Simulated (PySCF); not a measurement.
The PySCF input:
```python
from pyscf import gto, scf, dft

mol = gto.M(
    atom='''
O    -0.12196456   -0.11943116    1.32799784
C    -0.00798184   -0.01099008    0.06880575
C     0.07373480    1.28361169   -0.60229975
C     0.04849087   -1.25339967   -0.69585394
H    -0.32280816    2.10426178   -0.00494255
H     0.33273813   -2.09663446   -0.06823236
H    -0.40234208    1.26246429   -1.58195675
H     1.13051027    1.50223461   -0.79778580
H     0.69259699   -1.16845430   -1.56935464
H    -0.95587967   -1.46687807   -1.07995797
H    -0.18456204    0.70312382    1.85433503
''',
    basis='sto-3g',
    charge=1,
    verbose=3,
)

mf = dft.RKS(mol)
mf.xc = 'b3lyp'
mf.kernel()
mf.analyze()
```

Q: What number of basis functions does B3LYP/STO-3G (PySCF) give?

A: 27

Q: What is the computed nuclear repulsion energy (B3LYP/STO-3G)?

A: 129.2238 Eh

Q: What is the computed HOMO energy (B3LYP/STO-3G)?

A: -15.17 eV

Q: Estimate the HOMO-LUMO gap that B3LYP/STO-3G returns for this input.

A: 8.05 eV

Q: Predict the total energy from B3LYP/STO-3G.

A: -382.096068 Ry
